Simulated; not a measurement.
A barrier at the coupled-cluster level

Start structure (C₃H₈OZn, closed shell), relaxed at PBE0-D4/def2-TZVP:

```
13
angstrom
Zn -0.3820 -0.8412 -0.0844
C 1.2244 -1.0676 1.0118
C -2.0163 -0.9187 -1.1402
O -0.0473 1.7052 -0.3603
C 0.8983 2.2421 0.1480
H 1.1739 -0.4800 1.9342
H 1.3563 -2.1126 1.3046
H 2.1298 -0.7688 0.4737
H -2.7795 -0.2638 -0.7099
H -2.4317 -1.9278 -1.1981
H -1.8279 -0.5727 -2.1606
H 1.0621 3.3304 0.0437
H 1.6400 1.6752 0.7376
```

The step: C₂H₆Zn ([CH3][Zn][CH3]) + CH₂O ([CH2][O]) → C₃H₈OZn ([CH3][CH2][O][Zn][CH3]); bonds formed: Zn1–O4, C2–C5; bonds broken: Zn1–C2. Program: an electronic-structure code. Basis: def2-TZVPP and def2-QZVPP. Cores are frozen in the correlated methods. The 3s and 3p shells of Cu and Zn are frozen; filled d shells are correlated. Extrapolation: Hartree–Fock as exp(−7.88 √X), correlation as X^−2.97. Energies below are by CCSD(T) at an estimated basis limit (MP2 extrapolated from triple and quadruple zeta, plus CCSD(T) − MP2 in triple zeta).

(1) What are the electronic barrier and the energy of the step, from the start structure to the end structure? (Judge from chemistry; the value comes from the calculation.)

The T1 diagnostic stays at or below 0.017.

## Answers

(1) Computed: Barrier 0.875 eV; step energy -1.193 eV (downhill); reverse barrier, their difference, 2.068 eV. Barrier and step energy count from the start structure, the reverse barrier from the end structure.

The saddle point: One imaginary mode of 328i cm⁻¹.
```tsv
pair	start (Å)	saddle (Å)	end (Å)
Zn1–O4	2.58	2.00	1.78
C2–C5	3.44	2.19	1.52
Zn1–C2	1.96	2.13	3.10
```

Zero-point energy (harmonic, PBE0-D4): ZPE is 2.683 eV at the start and 2.735 eV at the saddle, so the barrier goes from 0.875 to 0.927 eV.

Labels in which every atom is bracketed show which atoms are joined, not bond orders.

For scale, one of the runs: CCSD(T)/def2-TZVPP, 300 basis functions, launched by `dft run in.yaml --threads 4 --pin off --events-out ev --progress --plain --max-ram 66560MiB --backend cuda --devices 0, --max-vram 37GiB`. Hardware: 4 CPU threads of an AMD EPYC 7R13 and a share of one NVIDIA H100, shared host. Wall time 16 s; peak host memory 0.86 GiB.
